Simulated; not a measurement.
Q: Species: Rn4+. Configuration: [Hg] 6p2. Calculated with a radial shooting solver on a logarithmic mesh with Libxc functionals: scalar-relativistic Kohn-Sham, SCAN, spin-polarised, spherical densities, finite nucleus; open shells are filled with parallel spins first (spin-orbit coupling, left out, can overturn this in heavy ions); meta-GGA in the generalised Kohn-Sham scheme; Fermi nuclear charge, rms radius 5.6915 fm. Some entries of the table are withheld. Estimate them.

orbital,occ.,eigenvalue (hartree),<r> (bohr),<1/r> (bohr^-1)
1s up,1,-3627.497,0.01504,109.2
1s down,1,-3627.494,0.01504,109.2
2s up,1,-663.1053,0.06323,25.73
2s down,1,-663.1040,0.06323,25.73
2p up,3,-562.5563,0.05799,22.18
2p down,3,-562.5543,0.05799,22.18
3s up,1,-164.3854,0.1630,9.529
3s down,1,-164.3838,0.1630,9.529
3p up,3,-135.8126,0.1659,8.511
3p down,3,-135.8107,0.1659,8.511
3d up,5,-108.3264,0.1507,7.945
3d down,5,-108.3243,0.1507,7.945
4s up,1,-40.69331,0.3564,4.122
4s down,1,-40.69117,0.3565,4.121
4p up,3,-31.29791,0.3812,3.683
4p down,3,-31.29601,0.3812,3.683
4d up,5,-20.92104,0.3986,3.319
4d down,5,-20.91825,0.3986,3.319
4f up,7,-9.65590,0.4071,2.951
4f down,7,-9.65175,0.4071,2.951
5s up,1,-9.13255,(1),1.784
5s down,1,-9.13212,(2),1.782
5p down,3,-6.39551,0.8694,1.542
5p up,3,-6.39222,0.8691,1.544
5d up,5,-3.32161,1.067,1.230
5d down,5,-3.31293,1.061,1.236
6s up,1,-2.32818,1.764,0.7323
6s down,1,-2.24851,1.738,0.7470
6p up,2,-1.69324,2.077,0.6130

A: 
(1) 5s up <r> (bohr): 0.7697
(2) 5s down <r> (bohr): 0.7707

The calculation behind this took 0.43 s of wall time on one thread (processor not recorded).
